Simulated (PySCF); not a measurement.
# AtF at PW91

Computed with PW91; At cc-pVDZ-PP with ECP60, F cc-pVDZ; scalar-relativistic core potentials (PySCF 2.14).

```json
{
  "state": "¹Σ⁺ (singlet), closed shell",
  "bond length": "2.069 Å",
  "harmonic wavenumber": "552 cm⁻¹",
  "force constant": "3.13 mdyn/Å",
  "rotational constant Be": "0.2261 cm⁻¹",
  "anharmonicity ωexe": "2.59 cm⁻¹",
  "vibration–rotation constant αe": "0.00136 cm⁻¹",
  "well depth De to At + F": "292 kJ/mol",
  "dissociation energy D0": "289 kJ/mol",
  "HOMO–LUMO gap": "1.75 eV",
  "bond order (Mayer)": "0.93",
  "dipole moment (positive dipole means At(−)F(+))": "-2.60 D"
}
```

These are scalar-relativistic numbers at best; spin–orbit coupling would shift them, the dissociation energy most.
